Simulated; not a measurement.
An input meant for BSb2⁻ (charge -1, singlet).

```yaml
crystal:
  periodic: [false, false, false]
  atoms:
    - {symbol: B, position_ang: [-0.000622, -0.000957, 0.001468]}
    - {symbol: Sb, position_ang: [-1.796180, 1.027927, -0.089517]}
    - {symbol: Sb, position_ang: [1.796801, -1.026960, 0.088049]}
basis:
  gaussian: {orbitals: def2-mTZVPP, final_grid: {core_spheres: 8, valence_spheres: 7, degree: 23}}
total_charge: -1
hamiltonian: {xc: {name: PBE}}
smearing: {width: 0.1}
```

```sh
$ dft run in.yaml --threads 4 --pin off --events-out ev --progress --plain --max-ram 3916MiB
```

It prints (some lines left out):

```
Error: YAML parse error: error: line 11 column 1: unknown field `smearing`, expected one of crystal, accuracy, basis, kpoints, hamiltonian, magnetization, projection, total_charge, correlation, batch, efield, external_charges, scf, relax, neb, saddle, md, ramp, phonons, dielectric, real_time, elastic, magnetic_configurations, gw, evaluate, workflow, output, checkpoint, execution
 9 | total_charge: -1
10 | hamiltonian: {xc: {name: PBE}}
11 | smearing: {width: 0.1}
```

In this input the input holds a key that doesn't belong there. The program refused the input.

Timing: the run behind this (3 atoms in its input) lasted 0.05 s of wall time on 4 threads of Arm Neoverse V2. The host was shared, so the time is rough. The program was a development build.
